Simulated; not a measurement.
Reaction (ligand exchange at a Ge–C bond): `[CH3][GeH]([SH])[Cl]` + HCl → `[SH][GeH]([Cl])[Cl]` + CH₄

Computed with an electronic-structure code on PBE0-D4/def2-TZVP structures; ΔE is electronic, products minus reactants. CBS: MP2 limit from def2 TZ/QZ plus the TZ coupled-cluster correction, frozen cores. This one scheme is used for every species. For Ge outer-core shells are correlated without core-valence functions, which leaves a few kJ/mol of doubt a bond. Scalar relativity is left out up to krypton. Each species was taken in one conformer, which may not be the lowest.

```csv
level,ΔE (kJ/mol)
MP2/def2-QZVPP,-74.6
HF/CBS(def2),-87.2
MP2/CBS(def2),-75.1
CCSD/CBS(def2),-72.6
```

**Question.** What does CCSD(T)/CBS give? (Best estimate.)

**Answer.** The calculation gave: -72.5 kJ/mol. The listed levels differ from it by -2.1, -14.7, -2.6, -0.1 kJ/mol.

Largest T1 diagnostic among the species: 0.010.

At CCSD(T), def2-SVP lies −6.5 kJ/mol from the extrapolated value and def2-TZVPP +1.3 kJ/mol. Leaving LDA and LC-ωPBE aside and taking each functional with its dispersion term where it has one, the values, not all of them listed here, spread over 8.9 kJ/mol, from B97M-V to PBE-QIDH. LDA lies +6.9 kJ/mol from PBE without D4.

CCSD(T)/CBS has its own doubt, a few kJ/mol and more with outer-core shells, so smaller differences from it don't rank the levels.

Wall times of runs on species here (2 to 9 atoms): CCSD(T)/def2-TZVPP single point (4 runs), 0.25 to 11 s each on 2 threads, plus one NVIDIA H100 GPU for 2 of the runs; PBE0-D4/def2-TZVP vibrational analysis (4 runs), 1.5 to 88 s each on 2 threads, plus one NVIDIA H100 GPU for 2 of the runs. The processor was AMD EPYC 7R13 (where recorded). Some hosts and some GPUs were shared, so the times are rough. The program was a development build.
